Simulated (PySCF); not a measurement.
Geometry (Å), atoms numbered from 1 in this order:
```xyz
15

Mo   -0.001   -0.006   -0.278
C     0.027    0.618    1.980
C    -0.048   -0.625    1.981
H     0.086    1.615    2.392
H    -0.115   -1.621    2.396
C    -0.007   -0.006   -2.280
O    -0.012   -0.007   -3.427
C     2.047   -0.117   -0.230
O     3.187   -0.175   -0.214
C    -2.049    0.107   -0.234
O    -3.189    0.168   -0.225
C     0.118    2.034   -0.409
O     0.183    3.170   -0.504
C    -0.104   -2.047   -0.407
O    -0.155   -3.185   -0.497
```

Geometry: PBE0-D3(BJ)/def2-SVP; GIAO shifts from PySCF 2.14, gas phase, scalar relativity only through the core potential, averaged over equivalent atoms.

At PBE0/pcSseg-1 (def2-TZVP on Mo) (254 basis functions, 3 min wall time on 1 thread of an AMD EPYC, shared host):
```
         atoms  δ (ppm)
            C6    225.0
C8/C10/C12/C14    220.2
         C2/C3     78.4
         H4/H5     5.50
            O7    442.1
O9/O11/O13/O15    426.7
```

δ = σ(ref) − σ, references computed at the same level: ¹³C (σref 184.41) and ¹H (σref 31.27) vs TMS; ¹⁷O (σref 334.56) vs H2O.

Question: What do these become at wB97X-D/pcSseg-1 (def2-TZVP on Mo)?

Answer: 
```json
{"atoms": "C6", "δ at wB97X-D/pcSseg-1 (def2-TZVP on Mo)": "228.4", "change": "+3.4"}
{"atoms": "C8/C10/C12/C14", "δ at wB97X-D/pcSseg-1 (def2-TZVP on Mo)": "222.4", "change": "+2.2"}
{"atoms": "C2/C3", "δ at wB97X-D/pcSseg-1 (def2-TZVP on Mo)": "76.8", "change": "-1.6"}
{"atoms": "H4/H5", "δ at wB97X-D/pcSseg-1 (def2-TZVP on Mo)": "5.41", "change": "-0.09"}
{"atoms": "O7", "δ at wB97X-D/pcSseg-1 (def2-TZVP on Mo)": "446.5", "change": "+4.4"}
{"atoms": "O9/O11/O13/O15", "δ at wB97X-D/pcSseg-1 (def2-TZVP on Mo)": "427.5", "change": "+0.8"}
```

Scale: ¹³C (σ = 184.54 ppm), ¹H (σ = 31.38 ppm) against TMS; H2O for ¹⁷O (σ = 333.19 ppm) (reference shieldings calculated alike).

The largest change is at O7 (oxygen bonded to C). Cost: 254 basis functions, 3.2 min wall time on 1 thread of an AMD EPYC, shared host. The order of the carbon signals is the same at both levels.

Mo is described by an effective core potential, so it has no shielding of its own here; spin–orbit effects on the atoms bonded to it, which can be large, are absent, and the values of these neighbours are rough. The averaged O atoms aren't alike in the static structure (σ from -102 to -82 ppm); the average presumes fast exchange among these sites. Unscaled 17O shifts of doubly bonded oxygen tend to come out too high, by tens of ppm or more. Experimental scales use liquid or dissolved standards, which lie at an offset from isolated H2O (liquid H2O: subtract about 36 ppm).
